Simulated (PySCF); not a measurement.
C₇H₁₄P (charge +1).
Structure used (PBE0-D3(BJ)/def2-SVP), in Å, numbered top down from 1:
```
atom  x, y, z in Å
C1    -2.580    1.694   -1.736
C2    -2.362    0.756   -1.005
C3    -2.066   -0.352   -0.116
P4    -0.350   -0.226    0.485
C5     0.017   -1.543    1.651
C6     0.793   -0.218   -0.913
C7     2.275   -0.161   -0.536
C8     2.667    1.047    0.300
H9    -2.797    2.521   -2.391
H10   -2.733   -0.359    0.764
H11   -2.176   -1.328   -0.620
H12   -0.271    1.005    1.167
H13   -0.694   -1.513    2.489
H14    1.038   -1.416    2.041
H15   -0.056   -2.515    1.141
H16    0.491    0.644   -1.532
H17    0.557   -1.126   -1.496
H18    2.836   -0.159   -1.484
H19    2.566   -1.095   -0.028
H20    2.233    1.022    1.314
H21    3.757    1.089    0.429
H22    2.356    1.990   -0.177
```

Level: PBE0/pcSseg-1 in PySCF, non-relativistic, on one gas-phase PBE0-D3(BJ)/def2-SVP geometry that isn't relaxed in the solvent. The solvent is an IEF-PCM continuum (Bondi radii, 1.10 Å for H, scaled by 1.2). The model holds no explicit solvent molecules, cavitation or dispersion.

Gas phase at PBE0/pcSseg-1: HOMO -11.99 eV, LUMO -3.99 eV.

Task: What does the continuum do to the energy and the frontier levels at PBE0/pcSseg-1 in acetone and water?

Result: 
```tsv
solvent	ε	E(solvent) − E(gas) (kJ/mol)	polarisation term (kJ/mol)	distortion of the solute (kJ/mol)	HOMO (eV)	LUMO (eV)
acetone	20.49	-224.37	-232.93	8.56	-8.52	-0.09
water	78.36	-233.78	-243.54	9.76	-8.40	0.05
```

The polarisation term is half the interaction of the solute with the surface charges that it induces; the rest is the cost of distorting the solute's density. The sum is the electrostatic part of solvation alone. From acetone to water the lowering changes by a factor 1.04, Born's factor 1 − 1/ε by 1.04 and ε itself by 3.8.

Task: Which radius a makes Born's formula ΔE = −(q²/2a)(1 − 1/ε) give the value in water?

Result: a = q²(1 − 1/ε)/(2|ΔE|) = 2.93 Å, with q = +1 e and |ΔE| = 0.0890 Eh; the farthest nucleus lies 4.62 Å from the centroid of the nuclei. The formula assumes a point charge at the centre of a sphere.

Task: Which IAO charges (PBE0/pcSseg-1) respond most in acetone (means over atoms taken as equivalent)?

Result: 
| atoms | environment | gas (e) | solvent (e) | change |
| --- | --- | --- | --- | --- |
| C1 | terminal alkyne carbon | -0.162 | -0.221 | -0.059 |
| C2 | alkyne carbon | -0.077 | -0.055 | +0.022 |
| P4 | phosphonium phosphorus | +1.075 | +1.096 | +0.021 |
| H12 | P–H hydrogen | +0.030 | +0.043 | +0.013 |
| H18 | methylene hydrogen | +0.173 | +0.161 | -0.012 |
| H11 | methylene hydrogen | +0.203 | +0.215 | +0.012 |
| H10 | methylene hydrogen | +0.208 | +0.219 | +0.011 |
| C3 | sp3 carbon bound to phosphorus | -0.461 | -0.468 | -0.007 |

Task: Which Mayer bond orders change most in acetone?

Result: 
```csv
bond,length (Å),gas,solvent,change
C1–C2,1.209,2.519,2.507,-0.012
C1–H9,1.077,1.124,1.136,+0.012
C6–C7,1.530,1.021,1.032,+0.011
P4–C5,1.796,1.055,1.065,+0.010
C8–H21,1.098,0.957,0.964,+0.007
C7–H18,1.101,0.936,0.942,+0.006
C3–P4,1.823,0.996,0.993,-0.003
C3–H11,1.105,0.879,0.876,-0.003
```

Time and hardware: 3 timed runs behind this (PBE0/pcSseg-1 NMR shielding; inputs of 22 atoms) needed 34 to 36 s of wall time each, on one thread of Arm Neoverse V2. The hosts were shared with other jobs.
